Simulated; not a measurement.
Calculated with an electronic-structure code (gas phase, PBE0-D4/def2-TZVP geometries, no zero-point term in ΔE). CCSD(T)/CBS is the MP2 limit (def2-TZVPP, def2-QZVPP) plus CCSD(T) − MP2 in def2-TZVPP, frozen cores. This one scheme is used for every species. One conformer a species, not always the lowest.

`C[SiH2]B(O)Cl` + CH₃SH → `CSB(O)Cl` + `C[SiH3]`  (cleavage of the B–Si bond)

`C[SiH2]B(O)Cl`:

```xyz
11

C    -1.368    1.015    0.405
Si    0.331    0.601   -0.264
B     0.668   -1.399   -0.290
O     1.803   -2.014    0.095
Cl   -0.620   -2.462   -0.874
H    -1.555    2.090    0.364
H    -1.468    0.689    1.442
H    -2.135    0.508   -0.184
H     1.395    1.266    0.550
H     0.476    1.110   -1.659
H     2.473   -1.403    0.415
```

CH₃SH:

Z-matrix (Å, degrees):
```
C
S 1 1.806
H 1 1.089 2 111.5
H 1 1.089 2 111.5 3 -123.8
H 1 1.090 2 106.2 3 118.1
H 2 1.342 1 97.1 3 61.9
```

`CSB(O)Cl`:

Z-matrix (Å, degrees):
```
C
S 1 1.810
H 1 1.088 2 110.7
H 1 1.089 2 106.7 3 119.1
H 1 1.088 2 110.7 3 -121.9
B 2 1.789 1 101.3 3 60.6
Cl 6 1.773 2 117.7 1 -180.0
O 6 1.352 2 121.7 1 0.0
H 8 0.962 6 113.0 2 -179.9
```

`C[SiH3]`:

```xyz
8

C    -0.354   -0.884    0.261
Si    0.317    0.791   -0.233
H     0.373   -1.671    0.049
H    -1.271   -1.111   -0.288
H    -0.583   -0.910    1.329
H     1.567    1.098    0.514
H    -0.674    1.862    0.058
H     0.625    0.826   -1.689
```

```
        species  CCSD(T)/CBS(def2) energy (Eh)
`C[SiH2]B(O)Cl`                     -890.58689
          CH₃SH                     -438.22835
     `CSB(O)Cl`                     -998.11072
      `C[SiH3]`                     -330.73916
```

Task: Work out ΔE.

Result: ΔE = (-998.11072) + (-330.73916) − (-890.58689) − (-438.22835) = -0.03464 Eh = -90.9 kJ/mol.

Largest T1 diagnostic among the species: 0.013.

Wall-clock times of runs on species here (6 to 11 atoms): PBE0-D4/def2-TZVPP single point (4 runs), 0.35 to 2.9 s each; PBE0-D4/def2-TZVP vibrational analysis (2 runs), 7.5 to 18 s each; CCSD(T)/def2-QZVPP single point, 14 s; PBE0-D4/def2-TZVP relaxation (4 runs), 2.7 to 28 s each; MP2/def2-QZVPP single point (2 runs), 16 to 17 s each; CCSD(T)/def2-TZVPP single point (4 runs), 1.4 s to 2 min each. They ran on 4 threads of various Arm Neoverse and Intel Xeon processors. The hosts were shared with other jobs. The program was a development build.
